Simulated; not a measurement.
Og, 118 electrons, occupied as [Rn] 5f14 6d10 7s2 7p6 (a chosen configuration; the ground configuration is not known). Method: scalar-relativistic Kohn-Sham, MS2 meta-GGA, spin-unpolarised, spherical densities, finite nucleus; meta-GGA in the generalised Kohn-Sham scheme; Fermi nuclear charge, rms radius 6.14 fm (estimated from 0.836 A^(1/3) + 0.57 fm); computed with a radial shooting solver on a logarithmic mesh with Libxc functionals.

Normalised radial functions P(r) = r R(r), r in bohr:

r               5d       6d
0.0004264   0.0000   0.0000
0.0005825   0.0000   0.0000
0.0008021   0.0001   0.0000
0.001096    0.0002   0.0001
0.001509    0.0003   0.0001
0.002062    0.0007   0.0003
0.002817    0.0016   0.0007
0.003879    0.0037   0.0015
0.005299    0.0080   0.0033
0.007298    0.0176   0.0072
0.00997     0.0372   0.0153
0.01362     0.0763   0.0312
0.01876     0.1515   0.0620
0.02562     0.2760   0.1129
0.03529     0.4595   0.1875
0.04821     0.6469   0.2629
0.06586     0.7054   0.2837
0.0907      0.4205   0.1618
0.1239     -0.2511  -0.1156
0.1706     -0.9080  -0.3690
0.2331     -0.7406  -0.2554
0.3185      0.3993   0.2419
0.4386      1.5006   0.5558
0.5992      1.4734   0.1372
0.8251      0.7257  -0.6673
1.127       0.1915  -1.0385
1.54        0.0245  -0.8149
2.121       0.0012  -0.3877
2.897       0.0000  -0.1200
3.99        0.0000  -0.0212
5.451       0.0000  -0.0019
7.447       0.0000  -0.0001

5d: eigenvalue -392.70 eV, 2 radial nodes at r = 0.112, 0.290 bohr, <r> = 0.535 bohr, 90 % of the charge inside 0.767 bohr. 6d: eigenvalue -36.128 eV, 3 radial nodes at r = 0.110, 0.277, 0.634 bohr, <r> = 1.30 bohr, 90 % of the charge inside 1.89 bohr.

Cost: the calculation behind this took 0.18 s on one thread (processor not recorded).
